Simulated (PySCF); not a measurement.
Work out the structure from these simulated measurements.

Formula: C6H6O2.

| Property | Result |
| --- | --- |
| Triplet | lowest triplet excitation (Tamm–Dancoff): 2.85 eV [TDA PBE0/def2-SVPD] |
| NMR, other nuclei | isotropic shieldings of nuclei other than C and H, by class: -88 (1 O), 18 (1 O) ppm [GIAO PBE0/pcSseg-1] |
| Polarisability | 77.5 au [PBE0/def2-SVPD] |
| 13C NMR | chemical shifts (computed TMS as zero) by class: 172.9 (1 C), 164.0 (1 C), 149.4 (1 C), 119.6 (1 C), 107.7 (1 C), 23.8 (1 C) ppm [GIAO PBE0/pcSseg-1] |
| 1H NMR | chemical shifts (computed TMS as zero) by class: 7.31 (1 H), 6.21 (1 H), 5.89 (1 H), 2.33 (3 H) ppm [GIAO PBE0/pcSseg-1] |
| Rotational structure | rotational constants A, B, C: 3.645, 2.044, 1.320 GHz [GFN2-xTB] |

Gas-phase values; electronic properties from PySCF, density fitting. Levels stand in brackets. Isolated species at its GFN2-xTB geometry, gas phase. Each NMR value is the plain mean over a class of atoms that symmetry, rotation or inversion makes alike.

Question: Give a SMILES that accounts for the data.

Answer: Numbering: `[CH3:1][c:2]1[cH:3][cH:4][cH:5][c:6](=[O:7])[o:8]1`. Its formula, C6H6O2, gives 4 degrees of unsaturation: 1 ring and 3 π bonds in the structure found (Kekulé form). 6 carbons fall into 6 classes; from least to most shielded: unsaturated ring carbon [C2] (172.9 ppm), ring carbonyl carbon [C6] (164.0 ppm), unsaturated ring CH carbon [C4] (149.4 ppm), unsaturated ring CH carbon [C5] (119.6 ppm), unsaturated ring CH carbon [C3] (107.7 ppm), carbon bonded to C and 3 H [C1] (23.8 ppm). Hydrogen classes from least to most shielded: 1 H on an unsaturated ring CH carbon, C4 (7.31 ppm), 1 H on an unsaturated ring CH carbon, C5 (6.21 ppm), 1 H on an unsaturated ring CH carbon, C3 (5.89 ppm), 3 H on a carbon bonded to C and 3 H, C1 (2.33 ppm, a mean of values up to 0.6 ppm apart in this geometry). The other shieldings belong to: -88 ppm, carbonyl oxygen [O7]; 18 ppm, ring oxygen [O8]. The optimised geometry has point group Cs and is an asymmetric top. Structure: `CC1=CC=CC(=O)O1`. Computed isomers that give other values at the same levels: `CC(=O)c1ccoc1` (rotational constant A: 4.959 GHz; this holds for the one conformer computed); `CC(=O)c1ccco1` (rotational constant A: 4.880 GHz; this holds for the one conformer computed); `CCC#CC(=O)C=O` (13C chemical shifts (computed TMS as zero) by class: 195.7 (1 C), 180.0 (1 C), 119.5 (1 C), 83.9 (1 C), 16.5 (1 C), 15.9 (1 C) ppm). The assignments are read from this structure; whether some other isomer fits the data as well wasn't checked.

Timing: 5 timed runs behind this (inputs of 14 atoms) needed 32 s to 1.8 min of wall time each (median 78 s), on one thread of Intel Xeon at 2.5 GHz (where recorded). For example: PBE0/pcSseg-1 NMR shielding (2 runs), 78 to 80 s each; TDDFT PBE0/def2-SVPD, 1.8 min. Each time covers all that its run computed. Some hosts were shared with other jobs.
